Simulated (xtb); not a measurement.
xtb input (GFN2-xTB):

```bash
xtb mol.xyz --gfn 2 --ohess tight --chrg 1 --uhf 1
```
mol.xyz:
```
6

B     -0.70045815     0.02414288    -0.03626920
N      0.68333781    -0.05951237    -0.02230158
H     -1.29217140    -0.98281217    -0.01619450
H     -1.18320238     1.07484165    -0.02709375
H      1.26274357     0.74502102     0.01532977
H      1.22140351    -0.88420712     0.02503389
```

Output:

```
-----------------------------------------------------------
     |                   =====================                   |
     |                           x T B                           |
     |                   =====================                   |
     |                         S. Grimme                         |
     |          Mulliken Center for Theoretical Chemistry        |
     |                    University of Bonn                     |
      -----------------------------------------------------------

   xtb is free software: you can redistribute it and/or modify it under
   the terms of the GNU Lesser General Public License as published by
   the Free Software Foundation, either version 3 of the License, or
   (at your option) any later version.

   xtb is distributed in the hope that it will be useful,
   but WITHOUT ANY WARRANTY; without even the implied warranty of
   MERCHANTABILITY or FITNESS FOR A PARTICULAR PURPOSE.  See the
   GNU Lesser General Public License for more details.

   Cite this work as:
   * C. Bannwarth, E. Caldeweyher, S. Ehlert, A. Hansen, P. Pracht,
     J. Seibert, S. Spicher, S. Grimme, WIREs Comput. Mol. Sci., 2020, 11,
     e01493. DOI: 10.1002/wcms.1493

   for GFN2-xTB:
   * C. Bannwarth, S. Ehlert and S. Grimme., J. Chem. Theory Comput., 2019,
     15, 1652-1671. DOI: 10.1021/acs.jctc.8b01176
   for GFN1-xTB:
   * S. Grimme, C. Bannwarth, P. Shushkov, J. Chem. Theory Comput., 2017,
     13, 1989-2009. DOI: 10.1021/acs.jctc.7b00118
   for GFN0-xTB:
   * P. Pracht, E. Caldeweyher, S. Ehlert, S. Grimme, ChemRxiv, 2019, preprint.
     DOI: 10.26434/chemrxiv.8326202.v1
   for GFN-FF:
   * S. Spicher and S. Grimme, Angew. Chem. Int. Ed., 2020, 59, 15665-15673.
     DOI: 10.1002/anie.202004239

   for ALPB and GBSA implicit solvation:
   * S. Ehlert, M. Stahn, S. Spicher, S. Grimme, J. Chem. Theory Comput.,
     2021, 17, 4250-4261. DOI: 10.1021/acs.jctc.1c00471

   for ddCOSMO and CPCM-X implicit solvation:
   * M. Stahn, S. Ehlert, S. Grimme, J. Phys. Chem. A,
     2023, XX, XXXX-XXXX. DOI: 10.1021/acs.jpca.3c04382

   for DFT-D4:
   * E. Caldeweyher, C. Bannwarth and S. Grimme, J. Chem. Phys., 2017,
     147, 034112. DOI: 10.1063/1.4993215
   * E. Caldeweyher, S. Ehlert, A. Hansen, H. Neugebauer, S. Spicher,
     C. Bannwarth and S. Grimme, J. Chem. Phys., 2019, 150, 154122.
     DOI: 10.1063/1.5090222
   * E. Caldeweyher, J.-M. Mewes, S. Ehlert and S. Grimme, Phys. Chem. Chem. Phys.
     2020, 22, 8499-8512. DOI: 10.1039/D0CP00502A

   for sTDA-xTB:
   * S. Grimme and C. Bannwarth, J. Chem. Phys., 2016, 145, 054103.
     DOI: 10.1063/1.4959605

   in the mass-spec context:
   * V. Asgeirsson, C. Bauer and S. Grimme, Chem. Sci., 2017, 8, 4879.
[...]
           -------------------------------------------------
          |                Geometry Summary                 |
           -------------------------------------------------

      molecular mass/u    :       28.8494943
   center of mass at/Å    :        0.1104477      -0.0188751      -0.0084057
  moments of inertia/u·Å² :        0.3152186E+01   0.1818707E+02   0.2111196E+02
rotational constants/cm⁻¹ :        0.5347918E+01   0.9269021E+00   0.7984873E+00

 * 5 selected distances

     #   Z          #   Z                                           value/Å
     1   5 B        2   7 N                                       1.3338473 (max)
     1   5 B        3   1 H                                       1.1882820
     1   5 B        4   1 H                                       1.1881260
     2   7 N        5   1 H                                       1.0205367
     2   7 N        6   1 H                                       1.0205059 (min)

 * 3 distinct bonds (by element types)

   Z      Z             #   av. dist./Å        max./Å        min./Å
   1 H    5 B           2     1.1882040     1.1882820     1.1881260
   1 H    7 N           2     1.0205213     1.0205367     1.0205059
   5 B    7 N           1     1.3338473     1.3338473     1.3338473

           -------------------------------------------------
          |               Frequency Printout                |
           -------------------------------------------------
 projected vibrational frequencies (cm⁻¹)
eigval :       -0.00    -0.00    -0.00     0.00     0.00     0.00
eigval :      407.44   575.89   702.47   743.74   824.07   953.46
eigval :     1345.83  1519.29  2343.52  2428.58  3295.58  3310.44
 reduced masses (amu)
   1:  7.14   2:  2.87   3: 10.70   4: 10.71   5:  6.79   6: 10.37   7:  1.12   8:  2.03
   9:  4.28  10:  4.74  11:  4.06  12:  1.56  13:  1.77  14: 10.86  15:  1.93  16:  1.95
  17:  2.07  18:  1.60
 IR intensities (km·mol⁻¹)
   1: 19.61   2:  5.38   3: 31.08   4: 26.36   5:  5.18   6: 15.09   7: 63.39   8: 65.22
   9:  0.07  10:175.93  11:184.42  12: 84.65  13: 94.69  14: 77.09  15:209.13  16: 12.56
  17:140.24  18:169.42
 Raman intensities (Ä⁴*amu⁻¹)
   1:  0.00   2:  0.00   3:  0.00   4:  0.00   5:  0.00   6:  0.00   7:  0.00   8:  0.00
   9:  0.00  10:  0.00  11:  0.00  12:  0.00  13:  0.00  14:  0.00  15:  0.00  16:  0.00
  17:  0.00  18:  0.00
 output can be read by thermo (or use thermo option).
 writing <g98.out> molden fake output.
 recommended (thermochemical) frequency scaling factor: 1.0
           -------------------------------------------------
          |             Thermodynamic Functions             |
           -------------------------------------------------

c2  symmetry found (for desy threshold:  0.10E+00) used in thermo

          ...................................................
          :                      SETUP                      :
Note: The following floating-point exceptions are signalling: IEEE_DENORMAL
normal termination of xtb
          :.................................................:
          :  # frequencies                          12      :
          :  # imaginary freq.                       0      :
          :  linear?                             false      :
          :  only rotor calc.                    false      :
          :  symmetry                               c2      :
          :  rotational number                       2      :
          :  scaling factor                  1.0000000      :
          :  rotor cutoff                   50.0000000 cm⁻¹ :
          :  imag. cutoff                  -20.0000000 cm⁻¹ :
          :.................................................:

    mode    ω/cm⁻¹     T·S(HO)/kcal·mol⁻¹    T·S(FR)/kcal·mol⁻¹   T·S(vib)
   ------------------------------------------------------------------------
   ------------------------------------------------------------------------

   temp. (K)  partition function   enthalpy   heat capacity  entropy
                                   cal/mol     cal/K/mol   cal/K/mol   J/K/mol
 298.15  VIB   1.36                  510.612      5.355      2.326
         ROT  0.133E+04              888.752      2.981     17.273
         INT  0.181E+04             1399.364      8.336     19.599
         TR   0.150E+27             1481.254      4.968     35.996
         TOT                        2880.6183    13.3044    55.5954   232.6111

       T/K    H(0)-H(T)+PV         H(T)/Eh          T*S/Eh         G(T)/Eh
   ------------------------------------------------------------------------
    298.15    0.459056E-02    0.466235E-01    0.264152E-01    0.202083E-01
   ------------------------------------------------------------------------

         :::::::::::::::::::::::::::::::::::::::::::::::::::::
         ::                  THERMODYNAMIC                  ::
         :::::::::::::::::::::::::::::::::::::::::::::::::::::
         :: total free energy          -5.665130639161 Eh   ::
         ::.................................................::
         :: total energy               -5.685338937406 Eh   ::
         :: zero point energy           0.042032903184 Eh   ::
         :: G(RRHO) w/o ZPVE           -0.021824604938 Eh   ::
         :: G(RRHO) contrib.            0.020208298246 Eh   ::
         :::::::::::::::::::::::::::::::::::::::::::::::::::::

optimized geometry written to: xtbopt.xyz

           -------------------------------------------------
          | TOTAL ENERGY               -5.685338937406 Eh   |
          | TOTAL ENTHALPY             -5.638715476689 Eh   |
          | TOTAL FREE ENERGY          -5.665130639161 Eh   |
          | GRADIENT NORM               0.000088563579 Eh/α |
          | HOMO-LUMO GAP               4.901506060162 eV   |
           -------------------------------------------------

------------------------------------------------------------------------
------------------------------------------------------------------------
 total:
 SCF:
 ANC optimizer:
 analytical hessian:
```
